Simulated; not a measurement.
Results of a calculation; reference values are marked as such.
Species: Cm82+. Configuration: [Ne] 3s2 3p2.

Level of theory: non-relativistic Kohn-Sham, PBE, spin-unpolarised, spherical densities, point nucleus; relativity is left out, which matters for an element this heavy (a radial shooting solver on a logarithmic mesh with Libxc functionals).

Energy parts (eV):
total: -524765.02
kinetic: 524748.26
electron-nucleus: -1081205.19
Hartree: 36713.18
exchange-correlation: -5021.28

Orbitals (lengths in bohr, moments of r in powers of bohr; r(max) is where P^2 peaks):
orbital	occ.	eigenvalue (eV)	<r^2>	<r>	r(max)
1s	2	-117546.8	0.0003309	0.01574	0.01046
2s	2	-26615.63	0.004933	0.06497	0.05615
2p	6	-26121.11	0.003608	0.05472	0.04340
3s	2	-11215.11	0.02589	0.1510	0.1448
3p	2	-11027.12	0.02313	0.1417	0.1348

The highest occupied level is 3p at -11027.1 eV. The electron density at the nucleus is 6.393e+05 e/bohr^3. Virial ratio -V/T = 2.00003. For comparison, the ionisation energy in NIST's Atomic Spectra Database is 12740 eV (theoretical). In exact Kohn-Sham theory the highest level is minus the ionisation energy, but local and semilocal functionals leave it too shallow, through self-interaction and a potential that decays too fast; potentials with the right tail come closer.

Beside tabulated values, note that spin-unpolarised runs miss the spin-polarisation part of the exchange energy of open shells.

Cost: the run behind this took 0.03 s of wall time on one thread (processor not recorded).
